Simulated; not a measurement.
A nudged elastic band was laid between two geometries of FH + H4OSn (8 atoms, charge 0, multiplicity 1).

Theory: RKS PBE-D4/def2-SVP.

```
movable images  : 7
climbing image  : yes
spring          : 5.0 eV/Å²
optimiser       : quadratic models (default)
start path      : through a guess of the saddle point
force threshold : 0.05 eV/Å
iteration limit : 60
end points      : relaxed
```

First end point:

```xyz
8
Properties=species:S:1:pos:R:3
Sn 0.228 0.078 -0.077
H 0.099 0.298 1.666
H 1.868 -0.206 -0.511
H -0.490 1.440 -0.861
O -0.716 -1.637 -0.520
H -1.582 -1.577 -0.064
F -2.427 -0.403 1.456
H -1.604 -0.227 1.887
```

Last end point:

```xyz
8
Properties=species:S:1:pos:R:3
Sn -0.355 0.025 -0.539
H -0.187 -0.053 3.588
H 1.255 0.068 0.052
H -0.859 1.084 -1.807
O -0.692 -1.897 -0.963
H -1.613 -2.030 -1.261
F -1.567 0.472 0.949
H -0.606 0.097 2.958
```

Question: What changes between the two ends?

Answer: Bonds broken: Sn1–H2, F7–H8. Bonds formed: Sn1–F7, H2–H8. FH + H4OSn becomes FH3OSn + H2.

Question: Give the energies along the band, and the barrier.

Answer: The forces met the threshold. The highest image is number 3 of 0 to 8, 0.79 eV above the first end and 1.11 eV above the last; the last end lies 0.32 eV below the first. A vibrational analysis at the climbing image gives one clearly imaginary mode, 864i cm⁻¹: a first-order saddle point. The orbitals stay closed-shell, which can raise the energy where a bond breaks towards radicals; this wasn't checked here.

```json
{"image": "0", "path coordinate (Å)": "0.00", "energy (eV)": "0.00", "Sn1–H2 (Å)": "1.76", "F7–H8 (Å)": "0.95", "Sn1–F7 (Å)": "3.10"}
{"image": "1", "path coordinate (Å)": "0.54", "energy (eV)": "0.06", "Sn1–H2 (Å)": "1.77", "F7–H8 (Å)": "0.95", "Sn1–F7 (Å)": "2.91"}
{"image": "2", "path coordinate (Å)": "1.08", "energy (eV)": "0.33", "Sn1–H2 (Å)": "1.84", "F7–H8 (Å)": "0.98", "Sn1–F7 (Å)": "2.58"}
{"image": "3", "path coordinate (Å)": "1.62", "energy (eV)": "0.79", "Sn1–H2 (Å)": "2.07", "F7–H8 (Å)": "1.22", "Sn1–F7 (Å)": "2.24"}
{"image": "4", "path coordinate (Å)": "2.45", "energy (eV)": "0.03", "Sn1–H2 (Å)": "2.62", "F7–H8 (Å)": "1.81", "Sn1–F7 (Å)": "2.01"}
{"image": "5", "path coordinate (Å)": "3.28", "energy (eV)": "-0.26", "Sn1–H2 (Å)": "3.24", "F7–H8 (Å)": "2.11", "Sn1–F7 (Å)": "1.97"}
{"image": "6", "path coordinate (Å)": "4.11", "energy (eV)": "-0.32", "Sn1–H2 (Å)": "3.83", "F7–H8 (Å)": "2.25", "Sn1–F7 (Å)": "1.97"}
{"image": "7", "path coordinate (Å)": "4.94", "energy (eV)": "-0.32", "Sn1–H2 (Å)": "4.06", "F7–H8 (Å)": "2.26", "Sn1–F7 (Å)": "1.97"}
{"image": "8", "path coordinate (Å)": "5.77", "energy (eV)": "-0.32", "Sn1–H2 (Å)": "4.13", "F7–H8 (Å)": "2.26", "Sn1–F7 (Å)": "1.97"}
```

Question: What is the geometry of the highest image?

Answer: 
```xyz
8
Properties=species:S:1:pos:R:3
Sn -0.156 -0.048 -0.034
H 0.005 0.557 1.935
H 1.552 -0.305 -0.032
H -0.775 1.362 -0.804
O -0.742 -1.803 -0.801
H -1.682 -1.940 -0.569
F -1.892 -0.280 1.360
H -0.933 0.222 1.920
```

Question: What are the harmonic wavenumbers there?

Answer: 864i, 111, 166, 336, 433, 497, 540, 601, 660, 732, 866, 923, 1139, 1548, 1852, 1884, 1915, 3705 cm⁻¹.

The band took 32 iterations and of the order of 4 core-minutes.

Time of the run: 4 min on 1 thread of Intel(R) Xeon(R) 6975P-C (Granite Rapids) (shared host), peak memory 0.16 GiB.
